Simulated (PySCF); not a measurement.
Acetonitrile cation (C₂H₃N, charge +1), doublet, at the geometry optimised at the base level (a state made from the parent by changing its charge; the spin is typed, not shown lowest).

The PySCF input:
```python
from pyscf import gto, scf, dft
from pyscf.hessian import thermo

mol = gto.Mole()
mol.atom = '''
    C    -1.156000   -0.022423    0.005302
    C     0.238783   -0.008750    0.002782
    N     1.454641    0.001747    0.000997
    H    -1.577849   -0.679601   -0.777104
    H    -1.579703   -0.159847    1.017027
    H    -1.521637    1.014264   -0.295402
'''
mol.basis = '3-21g'
mol.charge = 1
mol.spin = 1
mol.verbose = 3
mol.build()

mf = dft.UKS(mol)
mf.xc = 'b3lyp'
mf.kernel()
hess = mf.Hessian().kernel()
freq = thermo.harmonic_analysis(mf.mol, hess)
print('frequencies / cm-1', freq['freq_wavenumber'].round(1))
th = thermo.thermo(mf, freq['freq_au'], 298.15, 101325)
thermo.dump_thermo(mf.mol, th)
```

Question: What is the computed total energy (PySCF with B3LYP/3-21G, frequencies)?

Answer: -131.587906 Ha

Question: Give the <S^2> at the level B3LYP/3-21G, frequencies.

Answer: 0.754

These values belong to the state on which the SCF converged, which isn't shown to be the lowest. The frequency run gives one imaginary mode (414i cm⁻¹), so this geometry isn't a minimum at B3LYP/3-21G.
